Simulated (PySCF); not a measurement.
Screening by computed properties: pick the candidate that meets the target.

All species are isolated and taken at one optimised geometry, non-relativistic unless stated. Electronic properties by PySCF.

Dipoles, sizes and rotational constants follow the conformer. The torsions of the flexible species, by atom-mapped SMILES:
- `[CH2:1]=[CH:2][C@H:3]1[CH2:4][O:5][C:6](=[O:7])[C:8](=[O:9])[O:10]1`: C1–C2–C3–C4 -114°
- `[CH3:1][C:2]([CH3:3])([CH3:4])[CH:5]([F:6])[F:7]`: C1–C2–C5–F6 59°
- `[CH2:1]=[CH:2][c:3]1[cH:4][p:5]([CH2:6][CH3:7])[cH:8][c:9]1[CH3:10]`: C1–C2–C3–C4 23°, C4–P5–C6–C7 -78°
- `[CH2:1]=[CH:2]/[CH:3]=[CH:4]/[CH:5]=[CH:6]\[n:7]1[cH:8][cH:9][cH:10][cH:11]1`: C1–C2–C3–C4 -179°, C3–C4–C5–C6 -174°, C5–C6–N7–C8 31°
- `[H]/[N:1]=[C:2](\[CH2:3][C:4]#[C:5][SiH3:6])[CH:7]1[CH2:8][CH2:9]1`: N1–C2–C3–C4 -124°, N1–C2–C7–C8 -34°

(1) Wanted: HOMO energy between -8.6 eV and -6.1 eV (PBE0/pcSseg-1) and dipole moment above 1.7 D (PBE0/pcSseg-1), at GFN2-xTB geometries. Which candidate meets both?
A. `Cc1cc2ccccc2n1C`
B. `CC(C)(C)C(F)F`
C. `c1(c(cp(c1)CC)C)C=C`
D. `C=C[C@H]1COC(=O)C(=O)O1`
E. `C=C/C=C/C=C\N1C=CC=C1`

(2) Wanted: HOMO–LUMO gap between 4.6 eV and 5 eV (PBE0/pcSseg-1) and smallest rotational constant below 1 GHz (GFN2-xTB), at GFN2-xTB geometries. Which candidate meets both?
A. `Cc1cc2ccccc2n1C`
B. `C=Cc1cp(CC)cc1C`
C. `CC(C)(C)C(F)F`
D. `C(/C=C\n1cccc1)=C\C=C`
E. `[H]/N=C(\CC#C[SiH3])C1CC1`

## Answers

(1) D. Computed values:
```
                species  HOMO energy  dipole moment
          CC(C)(C)C(F)F     -9.02 eV         2.14 D
C=C[C@H]1COC(=O)C(=O)O1     -8.13 eV         6.13 D
    c1(c(cp(c1)CC)C)C=C     -6.25 eV         1.30 D
  C=C/C=C/C=C\N1C=CC=C1     -5.94 eV         1.03 D
        Cc1cc2ccccc2n1C     -5.70 eV         3.00 D
```

(2) B. Computed values:
| species | HOMO–LUMO gap | smallest rotational constant |
| --- | --- | --- |
| C(/C=C\n1cccc1)=C\C=C | 4.35 eV | 0.407 GHz |
| C=Cc1cp(CC)cc1C | 4.81 eV | 0.600 GHz |
| Cc1cc2ccccc2n1C | 5.59 eV | 0.676 GHz |
| [H]/N=C(\CC#C[SiH3])C1CC1 | 6.98 eV | 0.532 GHz |
| CC(C)(C)C(F)F | 10.35 eV | 1.916 GHz |

Run times: 6 timed runs behind this (PBE0/pcSseg-1 NMR shielding; inputs of 16 to 23 atoms) took 21 s to 2.2 min of wall time each (median 78 s), on one thread of various Arm Neoverse and Intel Xeon processors (where recorded). Some hosts were shared with other jobs, which can slow a run.
